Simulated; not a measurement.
Geometry (Å), basis def2-TZVPD:
```xyz
2

Si     0.00000     0.00000    -1.60881
Br     0.00000     0.00000     0.64352
```

Output of a run of the program:

```
WARN dft: RAYON_NUM_THREADS=1 ignored (pool sized by the plan → 1); use --threads N
Functional definition: PBE
integrals: 0.03 GiB planned
695 factors; their error is unknown
mean field: 0.23 GiB planned
mean field evaluation 1: about -77896.8181 eV, gradient 3.6e1 eV
mean field evaluation 2: about -77806.2447 eV, gradient 1.4e2 eV
mean field evaluation 4: about -77900.5842 eV, gradient 1.5e1 eV
mean field evaluation 8: about -77901.3632 eV, gradient 2.4e-2 eV
mean field evaluation 16: about -77901.3590 eV, gradient 3.1e-5 eV
mean field -77901.35898078 eV, -2862.8221391062 hartree, gradient 3.1e-5 eV, S^2 0.000000; 0 other end points of the search recorded, 0 dependent functions left out
reference -77901.35901000 eV, -2862.8221401799 hartree; 24, 24 occupied and 76, 76 virtual orbitals, 695 factors
Total energy: -77901.35901000 eV, -2862.8221401799 hartree
```

Task: Write an input that produces this run.

Result: One answer among several that fit: 
Input:
```yaml
crystal:
  periodic: [false, false, false]
  atoms:
    - {symbol: Si, position_ang: [-0.00000000, -0.00000000, -1.60880547]}
    - {symbol: Br, position_ang: [0.00000000, 0.00000000, 0.64352219]}
basis:
  gaussian:
    orbitals: def2-TZVPD
hamiltonian:
  xc: {name: PBE}
total_charge: 1
```
